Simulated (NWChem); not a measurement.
```tsv
	SMILES	formula	geometry optimised at
A	C/C(Cl)=C\F	C3H4ClF	PBE0/def2-SVP
B	C[Si@H](N)F	CH6FNSi	PBE0/def2-SVP
C	B(C)(C)S	C2H7BS	PBE0/def2-SVP
D	[W]([Cl])([OH])(=[O])=[NH]	WNH2O2Cl	PBE0/def2-SVP
```

Task: Rank by dipole moment, lowest first, as NWChem gives it at TPSS/def2-SVP; def2 core potentials past Kr. Flexible species stand in one conformer each, which need not be the lowest.

Result: A (0.48 D), C (1.16 D), B (1.85 D), D (3.27 D)
